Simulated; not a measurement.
A set of 12 reactions (group exchange), with CCSD(T)/CBS values in kJ/mol:

```json
{"reaction": "`O[Si](O)(Cl)[SiH](Cl)Cl` + `C=C[SiH](O)Cl` → `O[SiH](Cl)/C=C\\[Si](O)(O)Cl` + `Cl[SiH2]Cl`", "ΔE": "-25.5"}
{"reaction": "`C=CC(C)CC` + `[Cl][AlH][Cl]` → `C[CH2][Al]([Cl])[Cl]` + `C=CCC`", "ΔE": "-27.9"}
{"reaction": "`O[BH][GaH2]` + `N#C[SiH3]` → `N#C[SiH2][GaH2]` + `BO`", "ΔE": "-41.6"}
{"reaction": "`F[B](F)[SnH3]` + `C=CC(C)=N` → `C[B](F)[SnH3]` + `C=CC(=N)F`", "ΔE": "147.4"}
{"reaction": "`O[SiH2][AlH][SiH3]` + `CCO` → `C[CH2][AlH][SiH3]` + `O[SiH2]O`", "ΔE": "-193.5"}
{"reaction": "`OB[SiH3]` + CH₃OH → `OBCO` + SiH₄", "ΔE": "-32.3"}
{"reaction": "`ClB[SeH]` + `BC` → `BCBCl` + H₂Se", "ΔE": "54.8"}
{"reaction": "`C[S][ZnH]` + `CO[CH2][GaH2]` → `CO[CH2][GaH][ZnH]` + CH₃SH", "ΔE": "40.6"}
{"reaction": "`[CH3][Ga]([Cl])[I]` + `CC` → `C[CH2][Ga]([CH3])[Cl]` + HI", "ΔE": "149.2"}
{"reaction": "`CC[SiH]` + `CSC(C)C` → `CCSC(C)C` + `C[SiH]`", "ΔE": "-13.6"}
{"reaction": "`N=[CH][AlH][OH]` + `CF` → `[OH][AlH][CH2]F` + `C=N`", "ΔE": "14.9"}
{"reaction": "`C[CH](C)[Cd][NH2]` + `CSC(C)C` → `C[S][Cd][NH2]` + `CC(C)C(C)C`", "ΔE": "-120.1"}
```

Program: an electronic-structure code. Geometries: PBE0-D4/def2-TZVP. ΔE: electronic, gas phase. CCSD(T)/CBS adds triple-zeta CCSD(T) − MP2 to the extrapolated MP2 energy (def2 sets, frozen cores). This one scheme is used for every species. DFT in def2-TZVPP. B3LYP here is the variant with VWN-RPA as its local correlation; programs differ in this. Elements past krypton have def2 core potentials. For Cd, Ga, I, Se, Sn outer-core shells are correlated without core-valence functions, which leaves a few kJ/mol of doubt a bond. Scalar relativity is left out up to krypton. One conformer a species, not always the lowest.

Question: Give the mean, mean absolute and largest difference (level minus CCSD(T)/CBS, kJ/mol) for: r2SCAN-D4, B3LYP-D4, ωB97M-V, PBE, r2SCAN, PBE0, HF/def2-TZVPP, MP2/def2-TZVPP, SCS-MP2/def2-TZVPP, CCSD/def2-TZVPP, CCSD(T)/def2-TZVPP, HF/def2-QZVPP, MP2/def2-QZVPP, MP2/CBS(def2). (Estimate.)

Answer: The calculation gave: 
```
             level  mean  mean absolute  largest
         r2SCAN-D4  -0.8            3.8    -16.2
          B3LYP-D4  -0.7            4.0    -10.3
           ωB97M-V  -2.7            3.0     -7.3
               PBE   1.6            9.5     28.1
            r2SCAN  -0.5            4.4    -16.6
              PBE0   1.1            6.5     20.4
     HF/def2-TZVPP   0.7            6.6     24.5
    MP2/def2-TZVPP   0.7            5.2    -14.3
SCS-MP2/def2-TZVPP   1.1            3.5      8.5
   CCSD/def2-TZVPP   0.0            0.9     -2.9
CCSD(T)/def2-TZVPP   0.3            1.7      5.5
     HF/def2-QZVPP   0.7            7.0     24.1
    MP2/def2-QZVPP   0.5            5.1    -16.3
     MP2/CBS(def2)   0.4            4.8    -17.0
```

The largest T1 diagnostic in the set is 0.014, for `OB[SiH3]` (customary mark 0.02).

CCSD(T)/CBS is a level of theory with its own doubt, and the functionals carry their triple-zeta basis error, so these figures describe this set and don't rank the functionals.

Wall-clock times of runs on species here (2 to 20 atoms): PBE0-D4/def2-TZVPP single point (47 runs), 0.35 to 15 s each on 2 to 4 threads, plus one NVIDIA H100 GPU for 7 of the runs; r2SCAN-D4/def2-TZVPP single point (47 runs), 0.65 to 19 s each on 2 to 4 threads, plus one NVIDIA H100 GPU for 7 of the runs; wB97M-V/def2-TZVPP single point (47 runs), 1.1 to 44 s each on 2 to 4 threads, plus one NVIDIA H100 GPU for 7 of the runs; MP2/def2-QZVPP single point (32 runs), 4.1 to 54 s each on 2 to 4 threads, plus one NVIDIA H100 GPU for 8 of the runs; PBE0-D4/def2-TZVP relaxation (47 runs), 2 s to 3 min each on 2 to 4 threads, plus one NVIDIA H100 GPU for 8 of the runs; PBE0-D4/def2-TZVP vibrational analysis (37 runs), 3.6 s to 4.4 min each on 2 to 4 threads, plus one NVIDIA H100 GPU for 2 of the runs. They ran on various AMD EPYC, Arm Neoverse and Intel Xeon processors (where recorded). Some hosts and some GPUs were shared, and the program was a development build.
